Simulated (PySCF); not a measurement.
Ranking problems on computed properties.

Species are written as SMILES; each is one conformer at its optimised geometry, gas phase, non-relativistic unless stated; the electronic structure was computed with PySCF and density fitting.

Dipoles, sizes and rotational constants follow the conformer. The torsions of the flexible species, by atom-mapped SMILES:
- `[CH3:1][CH2:2][CH2:3][c:4]1[cH:5][cH:6][cH:7][n:8][cH:9]1`: C1–C2–C3–C4 180°, C2–C3–C4–C5 87°
- `[F:1][CH:2]([F:3])[C@@H:4]1[CH2:5][NH:6]1`: F1–C2–C4–C5 -88°
- `[N:1]#[C:2][CH2:3][CH:4]1[CH2:5][SiH2:6][CH2:7]1`: C2–C3–C4–C5 62°
- `[CH3:1][CH2:2][CH2:3][c:4]1[cH:5][cH:6][cH:7][cH:8][n:9]1`: C1–C2–C3–C4 -62°, C2–C3–C4–C5 -83°
- `[CH3:1][CH2:2][O:3][c:4]1[cH:5][cH:6][cH:7][cH:8][cH:9]1`: C1–C2–O3–C4 180°, C2–O3–C4–C5 180°
- `[CH3:1][CH:2]([CH3:3])[c:4]1[cH:5][cH:6][cH:7][cH:8][n:9]1`: C1–C2–C4–C5 118°
- `[CH3:1][C:2](=[O:3])[C@@H:4]1[CH:5]=[CH:6][CH:7]=[C:8]1[CH3:9]`: C1–C2–C4–C5 33°

The conformers of `CC[C@@]12C=C[C@@](F)(CC1)C2` aren't listed.

(1) Rank by dipole moment, highest first (PBE0/def2-SVPD at PBE0-D3(BJ)/def2-SVP geometries).
A. `C(c1ccccn1)CC`
B. `Fc1ccc(F)c(F)c1`
C. `FC(F)[C@@H]1CN1`
D. `CCCc1cccnc1`
E. `N#CCC1C[SiH2]C1`

(2) By how much do the two ends of that ranking differ?

(3) Rank by smallest rotational constant, lowest first (PBE0-D3(BJ)/def2-SVP).
A. `CC(C)c1ccccn1`
B. `[C@@H]1(C(F)F)CN1`
C. `CCCc1ccccn1`
D. `CC(=O)[C@@H]1C=CC=C1C`
E. `CCOc1ccccc1`

(4) Rank by electronic spatial extent ⟨r²⟩ about the centre of nuclear charge, highest first (PBE0/def2-SVPD at PBE0-D3(BJ)/def2-SVP geometries).
A. `N#CCC1C[SiH2]C1`
B. `Fc1ccc(F)c(F)c1`
C. `CCCc1cccnc1`
D. `FC(F)[C@@H]1CN1`

(5) Rank by static isotropic polarisability, highest first (PBE0/def2-SVPD at PBE0-D3(BJ)/def2-SVP geometries).
A. `C1N[C@@H]1C(F)F`
B. `N#CCC1C[SiH2]C1`
C. `Fc1ccc(F)c(F)c1`
D. `CCCc1cccnc1`

(6) By how much do the two ends of that ranking differ?

(7) Rank by lowest singlet excitation, highest first (TDDFT PBE0/def2-SVPD at PBE0-D3(BJ)/def2-SVP geometries).
A. `N#CCC1C[SiH2]C1`
B. `CCCC1=CC=CN=C1`
C. `FC(F)[C@@H]1CN1`
D. `CC[C@@]12C=C[C@@](F)(CC1)C2`
E. `Fc1ccc(F)c(F)c1`

(8) By how much do the two ends of that ranking differ?

(9) Rank by HOMO–LUMO gap, highest first (PBE0/def2-SVPD at PBE0-D3(BJ)/def2-SVP geometries).
A. `c1(CCC)cnccc1`
B. `FC(F)[C@@H]1CN1`
C. `CC[C@@]12C=C[C@@](F)(CC1)C2`
D. `Fc1ccc(F)c(F)c1`

## Answers

(1) E (4.00 D), C (2.76 D), D (2.53 D), A (1.85 D), B (1.42 D).

(2) By 2.58 D, between `N#CCC1C[SiH2]C1` and `Fc1ccc(F)c(F)c1`.

(3) E (0.786 GHz), C (0.978 GHz), A (1.043 GHz), D (1.159 GHz), B (2.086 GHz).

(4) C (1529 bohr²), A (1148 bohr²), B (1108 bohr²), D (561 bohr²).

(5) D (100.5 au), B (87.9 au), C (68.3 au), A (44.8 au).

(6) By 55.7 au, between `CCCc1cccnc1` and `FC(F)[C@@H]1CN1`.

(7) A (7.17 eV), C (7.03 eV), D (6.59 eV), E (5.28 eV), B (4.81 eV).

(8) By 2.36 eV, between `N#CCC1C[SiH2]C1` and `CCCc1cccnc1`.

(9) B (8.47 eV), C (7.24 eV), A (6.49 eV), D (6.38 eV).

Wall times: PBE0-D3(BJ)/def2-SVP geometry optimisation (5 runs, 11 to 20 atoms), 29 s to 4.8 min each; TDDFT PBE0/def2-SVPD (6 runs, 11 to 23 atoms), 30 s to 8.2 min each. They ran on one thread of Intel Xeon Platinum 8259CL (where recorded). The times give a sense of scale, and aren't a controlled comparison. Some hosts were shared, so the times are rough.
